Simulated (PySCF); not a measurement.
Gas-phase reaction: 2 CF₃Br + F₂ → 2 BrF + 2 CF₃

Computed with PySCF (xtb for GFN2) and rigid-rotor harmonic-oscillator thermochemistry at 1 bar. † marks an energy on the PBE0/def2-TZVP geometry and frequencies; other levels use their own. CCSD(T) freezes the core. 6-31G* has spherical d functions here. Open shells (unrestricted): CF₃ (multiplicity 2); the rest are closed-shell singlets. GFN2 has no spin-polarisation term. Br: all electrons, no relativistic terms. CCSD(T) isn't extrapolated to the basis-set limit; its ΔH°(298 K) is 269.4 kJ in def2-SVP and 256.4 kJ in def2-TZVPP. The harmonic model lacks anharmonicity and excited electronic states, which grow with temperature; levels with a mode under 35 cm⁻¹ are left out.

| level | ΔE electronic, kJ | ΔH°(298 K), kJ | ΔS°(298 K), J/K | ΔG°(2500 K), kJ |
|---|---|---|---|---|
| BLYP/def2-TZVP† | 198 | 191 | 189 | -253 |
| CCSD(T)/def2-SVP† | 276 | 269 | 189 | -174 |
| GFN2-xTB | 287 | 282 | 188 | -155 |
| HF/6-31G* | 140 | 131 | 193 | -324 |
| HF/def2-TZVP† | 99 | 93 | 189 | -351 |
| PBE/def2-SVP | 284 | 278 | 188 | -163 |
| PBE0/def2-TZVP | 239 | 233 | 189 | -211 |
| r2SCAN/def2-TZVP† | 242 | 235 | 189 | -208 |
| LDA/def2-TZVP† | 317 | 310 | 189 | -133 |
| ωB97M-V/def2-TZVP† | 265 | 259 | 189 | -185 |
| ωB97X-V/def2-TZVP† | 254 | 247 | 189 | -196 |
ΔH° is lowest at HF/def2-TZVP† and highest at LDA/def2-TZVP†. No reference value is set beside these.
